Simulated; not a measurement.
Correlation energies from several functionals, in hartree. Species: C3+ [He] 2s1; Al+ [Ne] 3s2. Calculated with a radial shooting solver on a logarithmic mesh with Libxc functionals: non-relativistic Kohn-Sham, PBE, spin-polarised, spherical densities, point nucleus. Every spin shell is full or empty, so the densities are truly spherical. Functionals are evaluated on that one density, not self-consistently.

functional        C3+       Al+
PW92         -0.20312  -0.93079
VWN5         -0.20411  -0.93519
PZ           -0.20229  -0.92838
Wigner       -0.11268  -0.61587
PBE         -0.056357  -0.42273
PBEsol      -0.072705  -0.50049
LYP         -0.071329  -0.48156
PW91        -0.067603  -0.46600
AM05         -0.17775  -0.83760
OP (B88)    -0.075888  -0.46347
TPSS        -0.054570  -0.42738
revTPSS     -0.057205  -0.44018
r2SCAN      -0.054809  -0.42958
Tao-Mo      -0.039256  -0.38282

Timing: of two timed runs behind this, the shorter needed 0.07 s of wall time and the longer 0.11 s, on one thread of Arm Neoverse V2. The hosts were shared with other jobs.
